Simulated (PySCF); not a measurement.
Rh (SMILES [Rh]), quartet (core potentials on Rh).

The PySCF input:
```python
from pyscf import gto, scf, dft

mol = gto.M(
    atom='''
Rh    0.000000    0.000000    0.000000
''',
    basis='def2-svpd',
    ecp={'Rh': 'def2-svpd'},
    charge=0,
    spin=3,
    verbose=4,
)

mf = dft.UKS(mol)
mf.xc = 'b3lyp5'
mf.grids.atom_grid = (99, 590)
mf.grids.prune = None
mf.kernel()
```

### Question
Predict the <S^2> from B3LYP5/def2-SVPD (PySCF).

### Answer
3.751

### Question
Estimate the total energy that B3LYP5/def2-SVPD returns for this input.

### Answer
-110.4049 Eh

These values belong to the state on which the SCF converged, which isn't shown to be the lowest.
